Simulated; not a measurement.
Reactions of `[F][GeH]([SH])[Cl]`.

Gas-phase electronic energies from the program, PBE0-D4/def2-TZVP geometries. CBS: MP2 limit from def2 TZ/QZ plus the TZ coupled-cluster correction, frozen cores. This one scheme is used for every species, atoms too. DFT in def2-TZVPP. B3LYP here is the variant with VWN-RPA as its local correlation; programs differ in this. No spin–orbit coupling; open shells (•) take unrestricted orbitals. Spin–orbit coupling would lower the free atoms: a little for F. For Ge, Se outer-core shells are correlated without core-valence functions, so the limit isn't a true one: a few kJ/mol of doubt a bond, and 10 to 20 or more in all where bonds break to atoms. Scalar relativity is left out up to krypton. Each species was taken in one conformer, which may not be the lowest.

```tsv
reaction	CCSD(T)/CBS(def2) (kcal/mol)
`[F][GeH]([SH])[Cl]` + CH₃OH → `C[O][GeH]([F])[Cl]` + H₂S	?
`[F][GeH]([SH])[Cl]` + `CC(S)=[Se]` → `[CH3][GeH]([SH])[Cl]` + `FC(S)=[Se]`	?
`[F][GeH]([SH])[Cl]` + `N#CC(N)O[SiH3]` → `N#[C][GeH]([F])[Cl]` + `NC(S)O[SiH3]`	12.4
`[F][GeH]([SH])[Cl]` + `CC1CO1` → `[SH][GeH2][Cl]` + `FCC1CO1`	36.6
`[F][GeH]([SH])[Cl]` → `[F][Ge][Cl]` + H₂S	21.0
`[F][GeH]([SH])[Cl]` + `OC(O)[SiH3]` → `[OH][GeH]([F])[SH]` + `OC([SiH3])Cl`	4.2
`[F][GeH]([SH])[Cl]` + `O[SiH3]` → `[F][GeH]([Cl])[O][SiH3]` + H₂S	-2.3
`[F][GeH]([SH])[Cl]` → F• + `[SH][GeH][Cl]`•	?
`[F][GeH]([SH])[Cl]` + `C=N` → `C=[N][GeH]([F])[Cl]` + H₂S	7.7
`[F][GeH]([SH])[Cl]` + CH₃NH₂ → `N[CH2][GeH]([F])[SH]` + HCl	19.8
```

Question: Fill in the missing values. (An estimate is asked.)

Answer: The calculation gave: `[F][GeH]([SH])[Cl]` + CH₃OH → `C[O][GeH]([F])[Cl]` + H₂S: +2.0 kcal/mol; `[F][GeH]([SH])[Cl]` + `CC(S)=[Se]` → `[CH3][GeH]([SH])[Cl]` + `FC(S)=[Se]`: +25.8 kcal/mol; `[F][GeH]([SH])[Cl]` → F• + `[SH][GeH][Cl]`•: +129.5 kcal/mol.

Largest T1 diagnostic: 0.016, for `CC(S)=[Se]`.

Wall times of runs on species here (2 to 12 atoms): PBE0-D4/def2-TZVPP single point (25 runs), 0.2 to 9.5 s each on 2 to 4 threads; CCSD(T)/def2-TZVPP single point (25 runs), 0.25 s to 6.1 min each on 2 to 4 threads, plus one NVIDIA H100 GPU for 2 of the runs. They ran on various AMD EPYC, Arm Neoverse and Intel Xeon processors (where recorded). Some hosts and some GPUs were shared, so the times are rough. The program was a development build.
